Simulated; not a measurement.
Values are calculated unless marked as measured or tabulated.
Pd II, configuration [Ar] 3d10 4s2 4p5.5 4d9 5d0.5 (fractional occupations, a model configuration).

Level of theory: scalar-relativistic Kohn-Sham, B86b exchange with PBE correlation, spin-polarised, spherical densities, point nucleus; open shells are filled with parallel spins first (spin-orbit coupling, left out, can overturn this in heavy ions) (a radial shooting solver on a logarithmic mesh with Libxc functionals).

Energy parts (eV):
total: -137283.275
kinetic: 142400.629
electron-nucleus: -331002.866
Hartree: 55236.709
exchange-correlation: -3917.747

Orbitals (lengths in bohr, moments of r in powers of bohr; r(max) is where P^2 peaks):
[
 {"orbital": "1s up", "occ.": "1", "eigenvalue (eV)": "-24187.29", "<r^4>": "4.881e-06", "r(max)": "0.02065"},
 {"orbital": "1s down", "occ.": "1", "eigenvalue (eV)": "-24187.18", "<r^4>": "4.881e-06", "r(max)": "0.02065"},
 {"orbital": "2s up", "occ.": "1", "eigenvalue (eV)": "-3546.017", "<r^4>": "0.0008746", "r(max)": "0.1168"},
 {"orbital": "2s down", "occ.": "1", "eigenvalue (eV)": "-3545.771", "<r^4>": "0.0008745", "r(max)": "0.1168"},
 {"orbital": "2p up", "occ.": "3", "eigenvalue (eV)": "-3180.912", "<r^4>": "0.0006268", "r(max)": "0.09339"},
 {"orbital": "2p down", "occ.": "3", "eigenvalue (eV)": "-3180.671", "<r^4>": "0.0006268", "r(max)": "0.09339"},
 {"orbital": "3s up", "occ.": "1", "eigenvalue (eV)": "-653.3990", "<r^4>": "0.04158", "r(max)": "0.3417"},
 {"orbital": "3s down", "occ.": "1", "eigenvalue (eV)": "-653.1997", "<r^4>": "0.04154", "r(max)": "0.3418"},
 {"orbital": "3p up", "occ.": "3", "eigenvalue (eV)": "-533.3857", "<r^4>": "0.04473", "r(max)": "0.3349"},
 {"orbital": "3p down", "occ.": "3", "eigenvalue (eV)": "-533.1582", "<r^4>": "0.04467", "r(max)": "0.3350"},
 {"orbital": "3d up", "occ.": "5", "eigenvalue (eV)": "-342.7863", "<r^4>": "0.04387", "r(max)": "0.2824"},
 {"orbital": "3d down", "occ.": "5", "eigenvalue (eV)": "-342.4944", "<r^4>": "0.04377", "r(max)": "0.2824"},
 {"orbital": "4s up", "occ.": "1", "eigenvalue (eV)": "-102.4151", "<r^4>": "1.525", "r(max)": "0.8504"},
 {"orbital": "4s down", "occ.": "1", "eigenvalue (eV)": "-101.1189", "<r^4>": "1.530", "r(max)": "0.8499"},
 {"orbital": "4p up", "occ.": "3", "eigenvalue (eV)": "-68.0311", "<r^4>": "2.369", "r(max)": "0.9079"},
 {"orbital": "4p down", "occ.": "2.5", "eigenvalue (eV)": "-66.7490", "<r^4>": "2.391", "r(max)": "0.9077"},
 {"orbital": "4d up", "occ.": "5", "eigenvalue (eV)": "-19.4242", "<r^4>": "10.98", "r(max)": "1.076"},
 {"orbital": "4d down", "occ.": "4", "eigenvalue (eV)": "-18.3396", "<r^4>": "11.68", "r(max)": "1.079"},
 {"orbital": "5s up", "occ.": "0", "eigenvalue (eV)": "-13.6164", "<r^4>": "116.2", "r(max)": "2.343"},
 {"orbital": "5s down", "occ.": "0", "eigenvalue (eV)": "-13.1384", "<r^4>": "116.6", "r(max)": "2.357"},
 {"orbital": "5p up", "occ.": "0", "eigenvalue (eV)": "-8.2341", "<r^4>": "359.8", "r(max)": "2.937"},
 {"orbital": "5p down", "occ.": "0", "eigenvalue (eV)": "-7.7792", "<r^4>": "324.6", "r(max)": "2.943"},
 {"orbital": "5d up", "occ.": "0.5", "eigenvalue (eV)": "-3.5384", "<r^4>": "3577", "r(max)": "5.884"},
 {"orbital": "4f up", "occ.": "0", "eigenvalue (eV)": "-1.7492", "<r^4>": "17750", "r(max)": "8.602"}
]

The highest occupied level is 5d up at -3.538 eV. The configuration is held as typed, so some empty levels lie below it. The density falls to 0.001 e/bohr^3 at r = 3.63 bohr.

Run on one thread of a shared host, so times are rough (Arm Neoverse N1): 0.37 s of CPU time, 0.37 s wall, 17 iterations on 2648 mesh points.
